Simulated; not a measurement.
Geometry optimisation, UKS PBE0-D4/def2-SVP.

Input:

```yaml
crystal:
  periodic: [false, false, false]
  atoms:
    - { symbol: Si, position_ang: [-0.499069, 0.645083, -1.11793] }
    - { symbol: C, position_ang: [0.577894, -0.817354, -0.68352] }
    - { symbol: H, position_ang: [-0.125535, 1.193916, -2.452823] }
    - { symbol: H, position_ang: [-1.958774, 0.387527, -1.078274] }
    - { symbol: Cl, position_ang: [-0.014326, 2.160258, 0.2525] }
    - { symbol: H, position_ang: [-0.993196, -0.179543, 2.087845] }
    - { symbol: F, position_ang: [-1.624379, -0.360522, 1.456621] }
    - { symbol: H, position_ang: [1.072209, 0.408107, 1.298385] }
    - { symbol: F, position_ang: [1.175421, -0.0514, 2.082596] }
    - { symbol: H, position_ang: [1.640449, -0.535121, -0.633939] }
    - { symbol: H, position_ang: [0.268371, -1.272601, 0.264006] }
    - { symbol: H, position_ang: [0.480934, -1.578553, -1.475467] }
magnetization:
  spin_polarized: true
basis:
  gaussian: { orbitals: def2-SVP }
hamiltonian:
  xc: pbe0
  dispersion: d4
relax:
  f_tol: 0.03
  max_steps: 50
```

Run as:

```bash
$ dft run input.yaml --threads 4 --pin off --max-ram 5120MiB --backend cpu --events-out ev --progress --plain --runs-dir out
```

**Question.** Where does it end, and by what steps?

**Answer.** The run converged. After 13 steps the energy has fallen by 0.330 eV; H8 moved furthest, 0.85 Å.

```tsv
step	energy less start (eV)	largest force component (eV/Å)	accepted
0	0.0000	0.891	yes
1	-0.1270	1.031	yes
2	-0.2109	0.954	yes
3	-0.2894	0.457	yes
4	-0.3120	0.348	yes
5	-0.3214	0.278	yes
6	-0.3243	0.188	yes
7	-0.2340	1.031	no
8	-0.3280	0.055	yes
9	-0.3288	0.032	yes
10	-0.3291	0.066	yes
11	-0.3297	0.050	yes
12	-0.3300	0.031	yes
13	-0.3301	0.004	yes
```

```xyz
12
Properties=species:S:1:pos:R:3
Si -0.389 0.649 -1.196
C 0.538 -0.929 -0.883
H -0.126 1.212 -2.550
H -1.850 0.568 -0.950
Cl 0.370 2.136 0.115
H -0.685 -0.428 2.073
F -1.413 -0.761 1.584
H 0.712 0.994 1.803
F 0.705 0.323 2.467
H 1.622 -0.784 -0.993
H 0.305 -1.282 0.130
H 0.211 -1.698 -1.601
```

Whether the end is a true minimum wasn't checked by a vibrational analysis.

Run time: 72 s on 4 threads of Arm Neoverse N1, with other jobs on the host, peak memory 0.39 GiB.
